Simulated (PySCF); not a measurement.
Isomers of C7H15GaO, from PBE0-D3(BJ)/def2-SVP geometry optimisation, gas phase (PySCF 2.14.0). One conformer each, no zero-point energy, no frequencies.

Question: Which isomer lies lowest at this level?
A. `[CH2:1]=[CH:2][CH2:3][C@H:4]1[CH2:5][CH2:6][O+:7]([GaH3-:8])[CH2:9]1` with C1–C2–C3–C4 117°, C2–C3–C4–C5 -59°, C3–C4–C5–C6 134°, C4–C5–C6–O7 -30°, C5–C6–O7–Ga8 -114°, C6–O7–C9–C4 -33°: A = 1518, B = 743.2, C = 596.3 MHz, dipole 4.92 D
B. `[CH2:1]=[C:2]([CH3:3])[C@H:4]1[CH2:5][CH2:6][CH2:7][O+:8]1[GaH3-:9]` with C1–C2–C4–C5 -107°, C2–C4–C5–C6 89°, C4–C5–C6–C7 39°, C5–C6–C7–O8 -32°, C6–C7–O8–Ga9 176°: A = 1554, B = 759.3, C = 598.4 MHz, dipole 5.38 D
C. `[CH2:1]1[CH2:2][CH2:3][O+:4]([GaH2-:5][CH:6]2[CH2:7][CH2:8]2)[CH2:9]1` with C3–O4–Ga5–C6 43°, O4–Ga5–C6–C7 54°, C9–C1–C2–C3 -12°, C1–C2–C3–O4 32°, C2–C3–O4–Ga5 90°, Ga5–C6–C7–C8 108°: A = 2244, B = 724.2, C = 626.8 MHz, dipole 4.34 D

Answer: B. That is `[GaH3-][O+]1CCC[C@@H]1C(=C)C`, 5.2 kcal/mol below the next.

```tsv
SMILES	mapped SMILES	E (Eh)	relative (kcal/mol)	relative (kJ/mol)	dipole (D)
C=C(C)[C@H]1CCC[O+]1[GaH3-]	[CH2:1]=[C:2]([CH3:3])[C@H:4]1[CH2:5][CH2:6][CH2:7][O+:8]1[GaH3-:9]	-2274.66400	0.0	0.0	5.38
C1CC[O+]([GaH2-][CH]2CC2)C1	[CH2:1]1[CH2:2][CH2:3][O+:4]([GaH2-:5][CH:6]2[CH2:7][CH2:8]2)[CH2:9]1	-2274.65578	5.2	21.6	4.34
C=CC[C@H]1CC[O+]([GaH3-])C1	[CH2:1]=[CH:2][CH2:3][C@H:4]1[CH2:5][CH2:6][O+:7]([GaH3-:8])[CH2:9]1	-2274.65335	6.7	28.0	4.92
```

Time and hardware: 3 timed runs behind this (PBE0-D3(BJ)/def2-SVP geometry optimisation; inputs of 24 atoms) took 2.8 to 11 min of wall time each, on one thread of Arm Neoverse N1 or Arm Neoverse V2 (where recorded). Some hosts were shared, so the times are rough.
